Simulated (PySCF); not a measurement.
Electric field gradients and quadrupole coupling constants

Species: Ta(NH)(OSiH3)3 (singlet state).
Cartesian coordinates in Å at the PBE0-D3(BJ)/def2-SVP level; atoms count from 1:
```
atom  x, y, z in Å
Ta1   -0.0164   -0.0228    0.0895
N2     0.3296   -0.2340    1.8122
H3     0.5328   -0.3493    2.7964
O4     1.3860   -0.8479   -0.9187
Si5    2.8520   -1.6271   -1.0740
H6     2.9449   -2.7423   -0.0859
H7     3.9623   -0.6585   -0.8334
H8     2.9623   -2.1743   -2.4570
O9    -0.0909    1.8512   -0.2859
Si10   0.0244    3.4821    0.0365
H11    0.2193    3.7023    1.5002
H12   -1.2294    4.1567   -0.4089
H13    1.1850    4.0476   -0.7121
O14   -1.6966   -0.8570   -0.2855
Si15  -3.0522   -1.7324    0.1359
H16   -3.1079   -1.9050    1.6180
H17   -2.9944   -3.0707   -0.5213
H18   -4.2672   -1.0017   -0.3282
```

Field gradients from the PBE0/pcSseg-1 (def2-TZVP on Ta) density (PySCF, non-relativistic but for the core potentials past Kr), principal values in atomic units, ordered |Vxx| ≤ |Vyy| ≤ |Vzz|:

```json
{"atom": "N2", "Vxx": "-0.1268", "Vyy": "-0.1307", "Vzz": "0.2575"}
{"atom": "O4", "Vxx": "-0.3316", "Vyy": "-0.4601", "Vzz": "0.7916"}
{"atom": "O9", "Vxx": "-0.3229", "Vyy": "-0.4780", "Vzz": "0.8008"}
{"atom": "O14", "Vxx": "-0.3241", "Vyy": "-0.4654", "Vzz": "0.7895"}
```

Find the asymmetry η = (Vxx − Vyy)/Vzz and the couplings χ = eQV/h (234.96 MHz × Q in barn × V in au), with Q(14N) = 0.02044 b, Q(17O) = −0.0256 b.

```json
{"atom": "N2", "environment": "nitrogen bonded to Ta and H", "nucleus": "14N", "η": "0.01", "χzz (MHz)": "1.237", "χxx (MHz)": "-0.609", "χyy (MHz)": "-0.628"}
{"atom": "O4", "environment": "oxygen bonded to Si and Ta", "nucleus": "17O", "η": "0.16", "χzz (MHz)": "-4.762", "χxx (MHz)": "1.994", "χyy (MHz)": "2.767"}
{"atom": "O9", "environment": "oxygen bonded to Si and Ta", "nucleus": "17O", "η": "0.19", "χzz (MHz)": "-4.817", "χxx (MHz)": "1.942", "χyy (MHz)": "2.875"}
{"atom": "O14", "environment": "oxygen bonded to Si and Ta", "nucleus": "17O", "η": "0.18", "χzz (MHz)": "-4.749", "χxx (MHz)": "1.950", "χyy (MHz)": "2.799"}
```

The gradient is axial or nearly so (η below 0.05) at N2. The tensor is traceless: Vxx + Vyy + Vzz = 0.

What is Vzz at N2 in SI units (1 au = 9.71736 × 10²¹ V/m²)?

0.2575 au = 2.502 × 10²¹ V/m².

And the gradient at the other heavy atoms, for which no coupling is worked out here?

```tsv
atom	environment	Vzz (au)	η
Si5	silicon bonded to O and 3 H	0.557	0.01
Si10	silicon bonded to O and 3 H	0.563	0.02
Si15	silicon bonded to O and 3 H	0.563	0.01
```

What couplings would deuterons (Q(2H) = 0.00286 b) have in place of the hydrogens, at this geometry?

| atom | bonded to | bond length (Å) | Vzz (au) | η | χzz (kHz) |
| --- | --- | --- | --- | --- | --- |
| H3 | N2 | 1.012 | 0.4183 | 0.00 | 281 |
| H6 | Si5 | 1.493 | 0.1379 | 0.04 | 93 |
| H7 | Si5 | 1.493 | 0.1378 | 0.04 | 93 |
| H8 | Si5 | 1.491 | 0.1385 | 0.03 | 93 |
| H11 | Si10 | 1.493 | 0.1377 | 0.03 | 93 |
| H12 | Si10 | 1.492 | 0.1383 | 0.03 | 93 |
| H13 | Si10 | 1.492 | 0.1380 | 0.03 | 93 |
| H16 | Si15 | 1.493 | 0.1376 | 0.03 | 92 |
| H17 | Si15 | 1.492 | 0.1382 | 0.03 | 93 |
| H18 | Si15 | 1.492 | 0.1383 | 0.03 | 93 |

Isolated species at its PBE0-D3(BJ)/def2-SVP geometry, gas phase. Atoms past krypton carry effective core potentials; spin–orbit coupling is left out. The small basis limits the accuracy of the gradients.

Time and hardware: the PBE0/pcSseg-1 Ta:def2-TZVP NMR shielding run behind this (18 atoms in its input) took 3.3 min on one thread of AMD EPYC, with a peak memory of 1.2 GiB. The host was shared with other jobs.
